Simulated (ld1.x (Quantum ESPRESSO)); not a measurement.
**Sb (Z = 51): excitation energies, all-electron against RRKJ**

Sb, norm-conserving RRKJ (Kleinman–Bylander form), made with ld1.x (Quantum ESPRESSO) 7.5 (PBE, scalar-relativistic). Core [Kr], reference 4d10 5s2 5p2.75 (charge +0.25). Waves: 5s (bound): rc 1.95 bohr; 5p (bound): rc 2.50 bohr; 4d (bound): rc 1.15 bohr. Local part: all-electron potential smoothed inside 1.25 bohr (lloc = -1). Core correction: a·sin(br)/r model core inside 1.10 bohr. rho0 = 0.01.

Energies are relative to the spin-unpolarised reference configuration 4d10 5s2 5p2.75; without spin polarisation the order of configurations can differ from experiment. Not all tests gave a result: 4 of 7 tests not solved or not reliable. Left out of the table: 4d10 5s2 5p2 (solver errors, printed error -16.4 eV); 4d10 5s2 5p1 (solver errors, printed error +705 meV); 4d9 5s2 5p4 (solver errors, printed error -2180 eV); 4d10 5s1 5p3 (solver errors, printed error -69.7 eV).

```json
{"valence configuration": "4d10 5s2 5p3", "charge": "0", "ΔE all-electron (eV)": "-1.416", "error AE − PS (meV)": "+0.3"}
{"valence configuration": "4d10 5s1 5p0", "charge": "+4", "ΔE all-electron (eV)": "91.576", "error AE − PS (meV)": "+20"}
{"valence configuration": "4d10 5s2 5p2.5", "charge": "+0.5", "ΔE all-electron (eV)": "1.846", "error AE − PS (meV)": "-0.3"}
```

These tests converged, but a pseudo level misses the all-electron one widely, so the file describes the atom poorly there or has found another state: 4d10 5s1 5p0: empty 5p by 7.2 eV.

Note: ghost states, extra bound levels that the all-electron valence spectrum of the same l lacks: s at -183.7 eV, p at -53.5 eV. A true bound ghost makes a file unfit for plane-wave use.

Cost: the calculation behind this needed 2.7 s of wall time on one thread (processor not recorded).
